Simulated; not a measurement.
A set of 12 reactions (group exchange), with CCSD(T)/CBS values in kJ/mol:

| reaction | ΔE |
| --- | --- |
| `F[SiH2]OC[SeH]` + `N[SiH](O)S` → `N[Si](O)(S)[SeH]` + `CO[SiH2]F` | -111.7 |
| `C/C=C\C(C)C` + `C=C` → `C=C/C=C\C` + `CCC` | -20.8 |
| `C=CN[SiH2]S` + `OC(F)F` → `C=CC(O)(F)F` + `N[SiH2]S` | -17.7 |
| `[CH3][GeH]([F])[SiH3]` + `[AlH3]` → `[F][GeH]([AlH2])[SiH3]` + CH₄ | -38.0 |
| `BCI` + `C=NC` → `BCN=C` + `CI` | 32.3 |
| `[CH3][SnH]([OH])[F]` + `CCOCC` → `CC[O][SnH]([CH3])[F]` + `CCO` | 12.8 |
| `[SiH3]B1NC1[SeH]` + `BN[SiH3]` → `[SiH3]NB[SeH]` + `[SiH3]B1CN1` | -97.5 |
| `N[SiH2]C(F)[TeH]` + `CC[SeH]` → `CC([SeH])[TeH]` + `N[SiH2]CF` | 13.0 |
| `[AlH2][CH2]CI` + GeH₄ → `[AlH2][CH2][CH2][GeH3]` + HI | -11.6 |
| `C=C[SiH2]O[SiH2]F` + BH₃ → `B[SiH2]O[SiH2]F` + `C=C` | 27.1 |
| `[AlH2][SiH2][SiH2][GaH2]` + `O/C=N/[SiH3]` → `O/[C]([GaH2])=N/[SiH3]` + `[AlH2][SiH2][SiH3]` | 23.1 |
| `[CH3][AlH][SnH2][SiH3]` + `C#COCF` → `C#C[O][AlH][CH3]` + `F[CH2][SnH2][SiH3]` | -134.9 |

Calculated with an electronic-structure code (gas phase, PBE0-D4/def2-TZVP geometries, no zero-point term in ΔE). CCSD(T)/CBS adds triple-zeta CCSD(T) − MP2 to the extrapolated MP2 energy (def2 sets, frozen cores). This one scheme is used for every species. Double bonds are as drawn, so ΔE can hold a change between cis and trans. Functionals use def2-TZVPP. B3LYP here is the variant with VWN-RPA as its local correlation; programs differ in this. Elements past krypton have def2 core potentials. For Ga, Ge, I, Se, Sn, Te outer-core shells are correlated without core-valence functions, which leaves a few kJ/mol of doubt a bond. Scalar relativity is left out up to krypton. Each species was taken in one conformer, which may not be the lowest. Close contacts that the SMILES don't draw, and that count in the energies: I···B 2.50 Å in `BCI`.

Task: Give the mean, mean absolute and largest difference (level minus CCSD(T)/CBS, kJ/mol) for: PBE-D4, r2SCAN-D4, PBE0-D4, ωB97X-V, ωB97M-V, B2PLYP, PBE, r2SCAN, B3LYP, SCS-MP2/def2-TZVPP, CCSD(T)/def2-TZVPP, HF/def2-QZVPP, SCS-MP2/def2-QZVPP, CCSD/CBS(def2). (Best estimate.)

Result: the program gave:
```json
{"level": "PBE-D4", "mean": "1.8", "mean absolute": "7.7", "largest": "14.9"}
{"level": "r2SCAN-D4", "mean": "0.2", "mean absolute": "4.5", "largest": "-11.6"}
{"level": "PBE0-D4", "mean": "1.2", "mean absolute": "5.9", "largest": "14.4"}
{"level": "ωB97X-V", "mean": "0.2", "mean absolute": "2.9", "largest": "-10.0"}
{"level": "ωB97M-V", "mean": "0.2", "mean absolute": "1.8", "largest": "-5.7"}
{"level": "B2PLYP", "mean": "0.6", "mean absolute": "3.5", "largest": "-8.3"}
{"level": "PBE", "mean": "1.5", "mean absolute": "8.7", "largest": "-15.2"}
{"level": "r2SCAN", "mean": "0.0", "mean absolute": "4.8", "largest": "-13.1"}
{"level": "B3LYP", "mean": "0.3", "mean absolute": "6.5", "largest": "-13.8"}
{"level": "SCS-MP2/def2-TZVPP", "mean": "1.4", "mean absolute": "3.5", "largest": "7.8"}
{"level": "CCSD(T)/def2-TZVPP", "mean": "0.9", "mean absolute": "1.9", "largest": "4.7"}
{"level": "HF/def2-QZVPP", "mean": "0.3", "mean absolute": "5.7", "largest": "-24.5"}
{"level": "SCS-MP2/def2-QZVPP", "mean": "0.9", "mean absolute": "3.3", "largest": "7.1"}
{"level": "CCSD/CBS(def2)", "mean": "-0.6", "mean absolute": "1.3", "largest": "-5.0"}
```

The largest T1 diagnostic in the set is 0.015, for `O/[C]([GaH2])=N/[SiH3]` (customary mark 0.02).

CCSD(T)/CBS is a level of theory with its own doubt, and the functionals carry their triple-zeta basis error, so these figures describe this set and don't rank the functionals.

Wall-clock times of runs on species here (2 to 18 atoms): PBE-D4/def2-TZVPP single point (47 runs), 0.3 to 16 s each on 2 to 4 threads, plus one NVIDIA H100 GPU for 3 of the runs; r2SCAN-D4/def2-TZVPP single point (47 runs), 0.6 to 18 s each on 2 to 4 threads, plus one NVIDIA H100 GPU for 3 of the runs; B97M-V/def2-TZVPP single point (36 runs), 0.9 to 16 s each on 2 to 4 threads, plus one NVIDIA H100 GPU for 2 of the runs; wB97M-V/def2-TZVPP single point (47 runs), 0.9 to 22 s each on 2 to 4 threads, plus one NVIDIA H100 GPU for 3 of the runs; PBE0-D4/def2-TZVP relaxation (47 runs), 0.85 s to 3.2 min each on 2 to 4 threads, plus one NVIDIA H100 GPU for 4 of the runs; PBE0-D4/def2-TZVP vibrational analysis (35 runs), 1.7 s to 4.3 min each on 2 to 4 threads, plus one NVIDIA H100 GPU for one of the runs. They ran on various AMD EPYC, Arm Neoverse and Intel Xeon processors (where recorded). Some hosts and some GPUs were shared, and the program was a development build.
